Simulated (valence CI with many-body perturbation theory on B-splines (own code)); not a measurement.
**Level structure of Md⁷⁹⁺**

Calculated by configuration interaction combined with many-body perturbation theory (CI+MBPT): four valence electrons over a frozen Dirac-Fock core [Ar], a basis of 7 s, 7 p, 8 d, 6 f, 4 g, 1 h functions for each j, with the one-electron correlation potential Σ1, the two-electron term Σ2, the three-electron term Σ3, Breit, model QED; selected CI, second order for the rest, scaled by the run's own slope (own B-spline code, finite nucleus).

No measured spectrum was set against this ion. As an estimate, large intervals hold to a few tenths of a per cent, small ones and those within an open d or f shell to about a per cent. Excitations out of the core, of the other parity, are not computed and may begin above about 369 eV (a cautious bound); beyond it only levels of the ground parity were kept, without lifetimes. Only levels of the ground parity were solved; by the run's estimate the other parity begins above the list, which can be wrong where configurations are misplaced.

Levels 1 to 19 of 19, with energies above the lowest level, (3d3/2^4) J=0. "Leading %" is the weight of the configuration and term that name the level; weights of strongly mixed levels are sums over their largest components and can fall short. In the jj column 3d3/2^4 stands for four electrons in 3d with j = 3/2. Lifetimes count E1, E2, E3, M1 and M2 decay at the calculated energies, and are blank where another channel may lead or the interval is too uncertain; long ones can be off by a factor of two.

```csv
No.,Configuration,Term,J,E (eV),Leading %,Lifetime,Second component,g,Leading jj
1,3d⁴,³P,0,0.00,62,,21 % 3d⁴ ⁵D,,3d3/2^4 (100 %)
2,3d⁴,⁵D,1,300.15,51,3.19 ns,49 % 3d⁴ ³P,1.479,3d3/2^3 3d5/2 (100 %)
3,3d⁴,¹G,4,315.00,28,,27 % 3d⁴ ³F,1.032,3d3/2^3 3d5/2 (100 %)
4,3d⁴,¹D,2,323.77,22,3.91 μs,21 % 3d⁴ ³D,1.148,3d3/2^3 3d5/2 (100 %)
5,3d⁴,³F,3,327.89,32,,20 % 3d⁴ ³G,1.069,3d3/2^3 3d5/2 (100 %)
6,3d⁴,⁵D,2,611.44,62,,15 % 3d⁴ ³P,1.343,3d3/2^2 3d5/2^2 (100 %)
7,3d⁴,⁵D,0,613.34,68,,25 % 3d⁴ ¹S,,3d3/2^2 3d5/2^2 (100 %)
8,3d⁴,³H,4,615.32,41,,30 % 3d⁴ ⁵D,1.111,3d3/2^2 3d5/2^2 (100 %)
9,3d⁴,⁵D,3,619.68,46,,24 % 3d⁴ ³G,1.185,3d3/2^2 3d5/2^2 (99 %)
10,3d⁴,³H,5,621.53,65,,35 % 3d⁴ ³G,1.068,3d3/2^2 3d5/2^2 (100 %)
11,3d⁴,¹I,6,624.06,58,,42 % 3d⁴ ³H,1.046,3d3/2^2 3d5/2^2 (100 %)
12,3d⁴,³D,1,634.26,48,,36 % 3d⁴ ³P,0.996,3d3/2^2 3d5/2^2 (100 %)
13,3d⁴,³F,3,634.98,44,,27 % 3d⁴ ³G,1.013,3d3/2^2 3d5/2^2 (100 %)
14,3d⁴,³G,4,635.88,49,,44 % 3d⁴ ¹G,1.016,3d3/2^2 3d5/2^2 (100 %)
15,3d⁴,³F,2,640.29,34,,29 % 3d⁴ ³P,1.047,3d3/2^2 3d5/2^2 (100 %)
16,3d⁴,³F,2,660.19,57,,26 % 3d⁴ ³P,0.927,3d3/2^2 3d5/2^2 (100 %)
17,3d⁴,³F,4,667.38,64,,31 % 3d⁴ ¹G,1.152,3d3/2^2 3d5/2^2 (100 %)
18,3d⁴,¹D,2,690.01,56,,22 % 3d⁴ ³P,1.064,3d3/2^2 3d5/2^2 (99 %)
19,3d⁴,¹S,0,718.83,63,,37 % 3d⁴ ³P,,3d3/2^2 3d5/2^2 (99 %)
```

The ionisation energy to 3d³ ²D3/2 of the next ion comes out as 10930 eV (NIST: 10930 ± 140 eV (theoretical)). All 19 levels together are meant to be complete up to 369.05 eV.

The run behind this took 20 s of wall time on one thread of Intel Xeon at 2.3 GHz. The host was shared, so the time is rough.
